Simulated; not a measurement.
A set of 12 reactions (substitution), with CCSD(T)/CBS values in kJ/mol:

```json
{"reaction": "`CCC(C)O` + H–F → `CC(O)CF` + CH₄", "ΔE": "32.5"}
{"reaction": "`NC#C[SiH3]` + CH₃OH → `COC#CN` + SiH₄", "ΔE": "142.3"}
{"reaction": "`CC[O][AlH2]` + `C=NC(=N)O` → `C=NC(=N)OC` + `C[O][AlH2]`", "ΔE": "57.3"}
{"reaction": "`C=C/C=C\\O` + H–F → `C=C/C=C\\F` + H₂O", "ΔE": "13.2"}
{"reaction": "`[SiH3][CH2][GeH2][SH]` + `FCS` → `FCSC[SiH3]` + `[SH][GeH3]`", "ΔE": "47.9"}
{"reaction": "`CCC(C)C(C)C` + H–F → `CCC(C)F` + `CCC`", "ΔE": "26.9"}
{"reaction": "`C=CCCCCCC` + `C=CC(=O)O` → `C=CC(=O)OCCCC` + `C=CCC`", "ΔE": "28.8"}
{"reaction": "`N#COCO` + H–F → `N#COCF` + H₂O", "ΔE": "9.4"}
{"reaction": "`N=C(Cl)C=O` + H–F → `N=C(F)C=O` + HCl", "ΔE": "8.8"}
{"reaction": "`CCCC(C)C(C)C` + `CCO` → `CCCOCC` + `CCC(C)C`", "ΔE": "31.3"}
{"reaction": "`C=C=C([SiH3])BF` + HCl → `C=C=C([SiH3])Cl` + `BF`", "ΔE": "113.9"}
{"reaction": "`C[CH2][Al]([SiH3])[Cl]` + `O[SiH](F)O[SiH2]Cl` → `CO[SiH](F)O[SiH2]Cl` + `[CH3][Al]([SiH3])[Cl]`", "ΔE": "44.3"}
```

Program: an electronic-structure code. Geometries: PBE0-D4/def2-TZVP. ΔE: electronic, gas phase. CCSD(T)/CBS is the MP2 limit (def2-TZVPP, def2-QZVPP) plus CCSD(T) − MP2 in def2-TZVPP, frozen cores. This one scheme is used for every species. Double bonds are as drawn, so ΔE can hold a change between cis and trans. Functionals use def2-TZVPP. B3LYP here is the variant with VWN-RPA as its local correlation; programs differ in this. For Ge outer-core shells are correlated without core-valence functions, which leaves a few kJ/mol of doubt a bond. Scalar relativity is left out up to krypton. Each species was taken in one conformer, which may not be the lowest.

**Question.** Give the mean, mean absolute and largest difference (level minus CCSD(T)/CBS, kJ/mol) for: PBE-D4, PBE0-D4, B3LYP-D4, ωB97X-V, B2PLYP, PBE, r2SCAN, PBE0, B3LYP, SCS-MP2/def2-TZVPP, MP2/def2-QZVPP, SCS-MP2/def2-QZVPP, HF/CBS(def2), CCSD/CBS(def2). (Best estimate.)

**Answer.** Computed: 
| level | mean | mean absolute | largest |
| --- | --- | --- | --- |
| PBE-D4 | -6.2 | 6.6 | -18.3 |
| PBE0-D4 | -3.9 | 4.9 | -13.6 |
| B3LYP-D4 | -8.9 | 8.9 | -21.2 |
| ωB97X-V | -8.5 | 8.5 | -19.2 |
| B2PLYP | -7.9 | 7.9 | -25.3 |
| PBE | -9.2 | 9.2 | -31.0 |
| r2SCAN | -7.4 | 8.2 | -26.8 |
| PBE0 | -6.6 | 7.2 | -25.4 |
| B3LYP | -13.6 | 13.6 | -43.7 |
| SCS-MP2/def2-TZVPP | -1.9 | 2.3 | -3.8 |
| MP2/def2-QZVPP | 5.1 | 5.1 | 12.7 |
| SCS-MP2/def2-QZVPP | -0.7 | 1.2 | -3.6 |
| HF/CBS(def2) | -16.1 | 16.6 | -51.6 |
| CCSD/CBS(def2) | -1.3 | 1.9 | -5.8 |

The largest T1 diagnostic in the set is 0.015, for `C=CC(=O)O` (customary mark 0.02).

CCSD(T)/CBS is a level of theory with its own doubt, and the functionals carry their triple-zeta basis error, so these figures describe this set and don't rank the functionals.

Wall times of runs on species here (2 to 26 atoms): PBE-D4/def2-TZVPP single point (42 runs), 0.2 to 20 s each on 2 to 6 threads, plus one NVIDIA H100 GPU for 7 of the runs; B3LYP-D4/def2-TZVPP single point (42 runs), 0.25 to 19 s each on 2 to 6 threads, plus one NVIDIA H100 GPU for 7 of the runs; CCSD(T)/def2-QZVPP single point (9 runs), 0.75 to 87 s each on 2 threads, plus one NVIDIA H100 GPU for 2 of the runs; PBE0-D4/def2-TZVP relaxation (42 runs), 0.65 s to 2.6 min each on 2 to 6 threads, plus one NVIDIA H100 GPU for 8 of the runs; MP2/def2-QZVPP single point (33 runs), 4.7 to 35 s each on 2 to 6 threads, plus one NVIDIA H100 GPU for 7 of the runs; PBE0-D4/def2-TZVP vibrational analysis (27 runs), 0.8 s to 3.3 min each on 2 to 4 threads. They ran on various AMD EPYC, Arm Neoverse and Intel Xeon processors (where recorded). Some hosts and some GPUs were shared with other jobs. The program was a development build.
